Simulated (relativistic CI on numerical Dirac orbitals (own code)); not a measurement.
Calculated at this level of theory: Dirac-Coulomb-Breit CI, orbitals from a KLI potential per configuration, a model potential for QED, unscaled Slater integrals (own radial code, finite nucleus).

The strongest absorption lines from the ground level of an ion, among the configurations computed and to levels below about 2890 eV (vacuum wavelength in Å, gf): 4.3623 (0.085), 4.3756 (0.71), 4.3783 (0.49), 4.3900 (0.34), 4.3939 (0.081), 19.727 (1.9), 20.802 (1.3), 21.662 (0.12).

(1) Which ion is it?
A. Pb⁵⁷⁺
B. Fr⁶⁴⁺
C. Fr⁶²⁺
D. Bk⁷²⁺

## Answers

(1) C. Fr⁶²⁺ has 25 electrons and the ground level 3s²3p⁶3d⁷ ⁴F9/2; the strongest line goes to 3s²3p⁵3d⁸ ⁴D°7/2. The pattern of lines fixes the number of electrons, and along that sequence the line energies rise steadily with the charge (about as its square where n changes within one kind of shell, about linearly where n is kept but much faster in heavy ions where fine structure, which grows about as Z⁴, sets the gap, and irregularly where shells cross), which fixes Z. Configurations outside the model, such as inner-shell arrays, can give stronger lines. At this charge energies of transitions that change n are usually good to better than 1 %, and those within a shell (Δn = 0) to a few per cent.

LS names give the leading component of a level, which can be under half, so a name can repeat, a term be missing and a line seem to break the LS rules.

Time and hardware: the run behind this took 1.4 s of wall time on one thread (processor not recorded).
